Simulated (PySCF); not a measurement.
Al2Br2H4, neutral, multiplicity 1. Atoms are numbered in the order given.

```xyz
8

Al     1.7087     0.0000    -0.0048
Al    -1.7087     0.0000    -0.0048
Br     0.0000     1.7878     0.0022
H      2.4077     0.0000     1.4091
H      2.3956     0.0000    -1.4246
Br     0.0000    -1.7878     0.0022
H     -2.4077     0.0000     1.4091
H     -2.3956     0.0000    -1.4246
```
Charge 0, spin multiplicity 1.

Geometry optimised at PBE0-D3(BJ)/def2-SVP. The isomer is the one that the SMILES or the coordinates give; other isomers of the formula were not compared.

Calculation: HF/def2-TZVP (PySCF).

Isolated molecule, no solvent.

```yaml
total_energy: -5631.15942 hartree
point_group: C2v
highest_occupied_level: -11.26 eV
lowest_empty_level: 1.87 eV
orbital_gap: 13.13 eV
dipole_moment: 0.00 D
quadrupole, principal values (traceless, Buckingham form, about the centre of nuclear charge): -6.60, 0.09, 6.52 D·Å
mean_static_polarisability: 85.7 bohr³ (12.70 Å³)
polarisability_principal_values: 73.3, 88.9, 94.9 bohr³
```
